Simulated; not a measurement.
Nd2+, configuration [Kr] 4d10 4f4 5s1.5 5p6 6s0.5 (fractional occupations, a model configuration).

All-electron calculation, Dirac Kohn-Sham, PBE, spin-unpolarised, spherical densities, finite nucleus; open shells are shared between the two j in proportion to 2j + 1; Fermi nuclear charge, rms radius 4.9123 fm. Program: a radial shooting solver on a logarithmic mesh with Libxc functionals.

Energy parts (hartree):
total: -9627.9919
kinetic: 10381.9061
electron-nucleus: -23490.3006
Hartree: 3703.0654
exchange-correlation: -222.6628

Orbitals (lengths in bohr, moments of r in powers of bohr; r(max) is where P^2 peaks; r(90%) holds 90 % of the orbital's charge):
| orbital | occ. | eigenvalue (hartree) | <r> | r(90%) | r(max) | <r^2> |
|---|---|---|---|---|---|---|
| 1s1/2 | 2 | -1593.952 | 0.02363 | 0.0426 | 0.01510 | 0.0007600 |
| 2s1/2 | 2 | -258.1936 | 0.1005 | 0.156 | 0.08565 | 0.01197 |
| 2p1/2 | 2 | -244.3098 | 0.08422 | 0.139 | 0.06508 | 0.008750 |
| 2p3/2 | 4 | -225.1974 | 0.09063 | 0.147 | 0.07053 | 0.01000 |
| 3s1/2 | 2 | -56.46808 | 0.2659 | 0.391 | 0.2439 | 0.08094 |
| 3p1/2 | 2 | -50.53686 | 0.2556 | 0.384 | 0.2308 | 0.07596 |
| 3p3/2 | 4 | -46.72117 | 0.2681 | 0.401 | 0.2425 | 0.08332 |
| 3d3/2 | 4 | -36.39018 | 0.2394 | 0.374 | 0.1941 | 0.06758 |
| 3d5/2 | 6 | -35.56532 | 0.2433 | 0.380 | 0.1974 | 0.06966 |
| 4s1/2 | 2 | -11.69522 | 0.6074 | 0.873 | 0.5656 | 0.4165 |
| 4p1/2 | 2 | -9.45671 | 0.6239 | 0.908 | 0.5731 | 0.4429 |
| 4p3/2 | 4 | -8.63018 | 0.6521 | 0.949 | 0.5981 | 0.4836 |
| 4d3/2 | 4 | -4.95119 | 0.7014 | 1.06 | 0.6143 | 0.5712 |
| 4d5/2 | 6 | -4.80519 | 0.7115 | 1.07 | 0.6225 | 0.5877 |
| 4f5/2 | 1.71429 | -0.64740 | 1.047 | 1.83 | 0.6595 | 1.458 |
| 4f7/2 | 2.28571 | -0.63202 | 1.061 | 1.86 | 0.6646 | 1.500 |
| 5s1/2 | 1.5 | -2.05589 | 1.462 | 2.10 | 1.318 | 2.400 |
| 5p1/2 | 2 | -1.45099 | 1.637 | 2.38 | 1.441 | 3.029 |
| 5p3/2 | 4 | -1.33521 | 1.719 | 2.51 | 1.511 | 3.343 |
| 6s1/2 | 0.5 | -0.52941 | 3.612 | 5.15 | 3.281 | 14.55 |

The highest occupied level is 6s1/2 at -14.406 eV. The electron density at the nucleus is 4.535e+05 e/bohr^3. Summed over all electrons, <r^2> = 47.12 bohr^2, which gives a Langevin (diamagnetic) susceptibility term of -37.3 x 10^-6 cm^3/mol. The density falls to 0.001 e/bohr^3 at r = 4.02 bohr.

Time and hardware: the calculation behind this took 0.2 s of wall time on one thread (processor not recorded).
